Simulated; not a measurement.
Reaction (substitution at a C–C bond): `C=C(C)CC(C)C` + `O[Si]F` → `CO[Si]F` + `C=CCC(C)C`

Gas-phase electronic energies from the program, PBE0-D4/def2-TZVP geometries. CBS: MP2 limit from def2 TZ/QZ plus the TZ coupled-cluster correction, frozen cores. This one scheme is used for every species. Functionals use def2-TZVPP. B3LYP here is the variant with VWN-RPA as its local correlation; programs differ in this. Each species was taken in one conformer, which may not be the lowest.

CCSD(T)/CBS gives +65.1 kJ/mol.

Task: Another level gave +59.3 kJ/mol. Which?
A. HF/def2-TZVPP
B. B3LYP/def2-TZVPP
C. ωB97X-V/def2-TZVPP
D. MP2/def2-TZVPP

Result: C. ωB97X-V 59.3, B3LYP 51.3, HF/def2-TZVPP 46.9, MP2/def2-TZVPP 70.2 kJ/mol.

Largest T1 diagnostic among the species: 0.015.

In def2-TZVPP, CCSD(T) changes the Hartree–Fock value by +16.4 kJ/mol (the triples alone add +1.6 kJ/mol) and MP2 changes it by +23.3 kJ/mol. The D4 term adds +4.2 kJ/mol with B3LYP and +2.6 kJ/mol with PBE0; it sums over pairs of atoms, weighted by their polarisabilities, and B3LYP, whose exchange is more repulsive, gets the larger term.

CCSD(T)/CBS has its own doubt, a few kJ/mol and more with outer-core shells, so smaller differences from it don't rank the levels.

Wall times of runs on species here (4 to 21 atoms): PBE0-D4/def2-TZVPP single point (4 runs), 0.9 to 6 s each on 2 threads, plus one NVIDIA H100 GPU for 2 of the runs; PBE0-D4/def2-TZVP vibrational analysis (2 runs), 25 to 46 s each on 2 threads. The processor was AMD EPYC 7R13 (where recorded). Some hosts and some GPUs were shared, and the program was a development build.
